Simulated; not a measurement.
Reactions of C2H8NSb, SMILES `NC[CH2][SbH2]`.

Calculated with an electronic-structure code (gas phase, PBE0-D4/def2-TZVP geometries, no zero-point term in ΔE). CCSD(T)/CBS is the MP2 limit (def2-TZVPP, def2-QZVPP) plus CCSD(T) − MP2 in def2-TZVPP, frozen cores. This one scheme is used for every species. Functionals use def2-TZVPP. B3LYP here is the variant with VWN-RPA as its local correlation; programs differ in this. def2 core potentials past Kr. For Sb outer-core shells are correlated without core-valence functions, which leaves a few kJ/mol of doubt a bond. Each species was taken in one conformer, which may not be the lowest.

```tsv
reaction	B3LYP-D4 (kJ/mol)	B2PLYP (kJ/mol)	r2SCAN-D4 (kJ/mol)	HF/CBS(def2) (kJ/mol)
`NC[CH2][SbH2]` + NH₃ → `[NH2][SbH2]` + `CCN`	-5	-6	-3	-16
`NC[CH2][SbH2]` + `[AlH2][SH]` → `NC[S][AlH2]` + `[CH3][SbH2]`	13	16	14	19
`NC[CH2][SbH2]` + `OBO` → `O[B](O)[SbH2]` + `CCN`	-13	-12	-15	-12
`NC[CH2][SbH2]` + CH₄ → `CC[CH2][SbH2]` + NH₃	-22	-23	-23	-22
```

(1) Give the CCSD(T)/CBS values in the same order. (Estimate.)

Largest T1 diagnostic: 0.014, for `O[B](O)[SbH2]`.

Results:

(1) Computed: 4, 19, -9, -27 kJ/mol.

Wall times of runs on species here (4 to 13 atoms): B3LYP-D4/def2-TZVPP single point (11 runs), 0.4 to 6.5 s each; PBE0-D4/def2-TZVP vibrational analysis (9 runs), 1.7 s to 3.1 min each. They ran on 2 to 4 threads of various AMD EPYC, Arm Neoverse and Intel Xeon processors (where recorded). Some hosts were shared with other jobs. The program was a development build.
